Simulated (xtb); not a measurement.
Cl4F2Ga2, singlet, geometry from GFN2-xTB (such geometries of metal compounds can be far from the true shape). Base run: GFN2-xTB in xtb.

The xtb input:
```
$ xtb mol.xyz --gfn 2 --json

# file mol.xyz
8

Ga     1.61342749     0.00143415     0.00081136
Ga    -1.61342749    -0.00143415    -0.00081136
F     -0.00110633     1.24695478    -0.00411769
Cl     2.33949676     0.00845802     1.93276290
Cl     2.34145082    -0.00429719    -1.93040894
F      0.00110633    -1.24695478     0.00411769
Cl    -2.34145082     0.00429719     1.93040894
Cl    -2.33949676    -0.00845802    -1.93276290
```

Variants of this job, named by their change:

```json
[
 {"change": "base", "ΔE vs base (kcal/mol)": "0.000", "HOMO-LUMO gap (eV)": "4.87", "G_solv (kcal/mol)": "-", "SCF cycles": "13"},
 {"change": "alpb = acetonitrile", "ΔE vs base (kcal/mol)": "-7.60", "HOMO-LUMO gap (eV)": "4.85", "G_solv (kcal/mol)": "-7.65", "SCF cycles": "13"},
 {"change": "file = coord", "ΔE vs base (kcal/mol)": "0.000", "HOMO-LUMO gap (eV)": "4.87", "G_solv (kcal/mol)": "-", "SCF cycles": "13"},
 {"change": "acc = 0.1", "ΔE vs base (kcal/mol)": "0.000", "HOMO-LUMO gap (eV)": "4.87", "G_solv (kcal/mol)": "-", "SCF cycles": "14"},
 {"change": "acc = 0.0001", "ΔE vs base (kcal/mol)": "0.000", "HOMO-LUMO gap (eV)": "4.87", "G_solv (kcal/mol)": "-", "SCF cycles": "18"},
 {"change": "gbsa = water", "ΔE vs base (kcal/mol)": "-1.85", "HOMO-LUMO gap (eV)": "4.82", "G_solv (kcal/mol)": "-2.30", "SCF cycles": "12"},
 {"change": "alpb = cs2", "ΔE vs base (kcal/mol)": "-9.66", "HOMO-LUMO gap (eV)": "4.86", "G_solv (kcal/mol)": "-9.70", "SCF cycles": "13"},
 {"change": "etemp = 10000", "ΔE vs base (kcal/mol)": "-19.22", "HOMO-LUMO gap (eV)": "4.97", "G_solv (kcal/mol)": "-", "SCF cycles": "13"}
]
```

ALPB and GBSA are two models with their own fitted parameters for each solvent, which aren't always the measured dielectric constant.
